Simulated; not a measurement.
Someone proposes this structure and relaxes it. [GeCl2]+ (intended: bonds Ge1–Cl2, Ge1–Cl3), all coordinates scaled by 1.25.

```xyz
3

Ge     0.0000     0.0000     1.1650
Cl     1.3305     1.5731    -0.5825
Cl    -1.3305    -1.5731    -0.5825
```
Charge +1, spin multiplicity 2.

Task: What does the optimisation end at, by PBE0/def2-TZVP, unrestricted?

Result: After 10 energy evaluations the energy has fallen by 251.3 kJ/mol and the intended bonds are there. Against the start: Newly counted as bonds: Ge1–Cl2 (2.70 → 2.08 Å), Ge1–Cl3 (2.70 → 2.08 Å). The end point (C2v): minimum.

Final geometry:
Bonds (Å): Ge1–Cl2 2.075, Ge1–Cl3 2.075; angles (°): Cl2–Ge1–Cl3 120.7.

At the end point <S²> = 0.76. Bonds are judged by distance (1.2 times the sum of covalent radii, 1.32 for bridging hydrogen, 1.5 where pieces are held stiffly; atoms across a flat four-ring of two O, N, S or halogen bridges, and doubly bridged s-block atoms, are not joined).
